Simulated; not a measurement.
Calculated with an electronic-structure code (gas phase, PBE0-D4/def2-TZVP geometries, no zero-point term in ΔE). CBS: MP2 limit from def2 TZ/QZ plus the TZ coupled-cluster correction, frozen cores. Functionals use def2-TZVPP. For Ge outer-core shells are correlated without core-valence functions, which leaves a few kJ/mol of doubt a bond. Scalar relativity is left out up to krypton. Each species was taken in one conformer, which may not be the lowest.

`O[SiH2][CH2][ZnH]` + `O[SiH](Cl)[O][GeH3]` → `[ZnH][O][GeH3]` + `O[SiH2]C[SiH](O)Cl`  (redistribution)

CCSD(T)/CBS gives +11.5 kcal/mol.

(1) Another level gave +11.4 kcal/mol. Which?
A. PBE0-D4/def2-TZVPP
B. ωB97M-V/def2-TZVPP
C. HF/def2-TZVPP
D. PBE-D4/def2-TZVPP

Largest T1 diagnostic among the species: 0.016.

## Answers

(1) A. PBE0-D4 11.4, PBE-D4 10.1, ωB97M-V 12.5, HF/def2-TZVPP 14.6 kcal/mol.

The D4 term adds −0.7 kcal/mol with B3LYP and −0.5 kcal/mol with PBE0; it sums over pairs of atoms, weighted by their polarisabilities, and B3LYP, whose exchange is more repulsive, gets the larger term. In def2-TZVPP, CCSD(T) changes the Hartree–Fock value by −2.8 kcal/mol (the triples alone add −0.5 kcal/mol) and MP2 by −3.2 kcal/mol.

B3LYP here is the variant with VWN-RPA as its local correlation; programs differ in this.

Wall-clock times of runs on species here: CCSD(T)/def2-TZVPP single point (2 runs), 11 s to 4.1 min each. They ran on 2 to 4 threads of AMD EPYC 7R13 or Arm Neoverse V2, plus one NVIDIA H100 GPU for one of the runs. Shared hosts and GPUs; development build.
